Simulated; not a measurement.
CH3BFNS, SMILES `B/N=C(/F)S`. Charge 0, multiplicity 1.

```
atom   x (Å)   y (Å)   z (Å)
  B1  -1.737  -0.021  -0.503
  N2  -0.410  -0.141  -0.196
  C3   0.772  -0.177   0.118
  F4   1.567  -1.198  -0.236
  S5   1.609   1.051   1.048
  H6  -2.550  -0.474   0.251
  H7  -2.050   0.529  -1.519
  H8   2.799   0.430   1.036
```

List the harmonic frequencies (cm⁻¹, unscaled) at PBE0-D4/def2-TZVP. (Estimate.)

The calculation gave: 82, 182, 205, 347, 436, 489, 605, 672, 914, 923, 985, 1095, 1167, 1313, 1982, 2574, 2656, 2724.

Is this a minimum?

Yes, all 18 modes are real.

Give the ideal-gas thermochemistry at 298.15 K and 1 bar (rigid rotor, harmonic oscillator; point group Cs, symmetry number 1).

Zero-point energy 115.7 kJ/mol; H(298) − E = 134.2 kJ/mol; entropy 327.0 J/(mol·K), of which translation 165.1, rotation 110.8, vibration 51.1; G(298) − E = 36.7 kJ/mol. Modes under 100 cm⁻¹ are hindered rotations or soft bends, so the harmonic entropy is rough.

And at 400, 500, 600, 800 and 1000 K?


| T (K) | H − E (kJ/mol) | S (J/mol/K) | G − E (kJ/mol) |
| --- | --- | --- | --- |
| 400 | 144.3 | 356.0 | 1.9 |
| 500 | 155.6 | 381.0 | -35.0 |
| 600 | 167.9 | 403.5 | -74.2 |
| 800 | 194.9 | 442.2 | -158.9 |
| 1000 | 224.3 | 475.0 | -250.7 |

Wall-clock times of runs on this molecule (8 atoms): PBE0-D4/def2-TZVP relaxation, 40 s; PBE0-D4/def2-TZVP vibrational analysis, 1.8 min. They ran on 2 threads of Arm Neoverse V2. The hosts were shared with other jobs. The program was a development build.
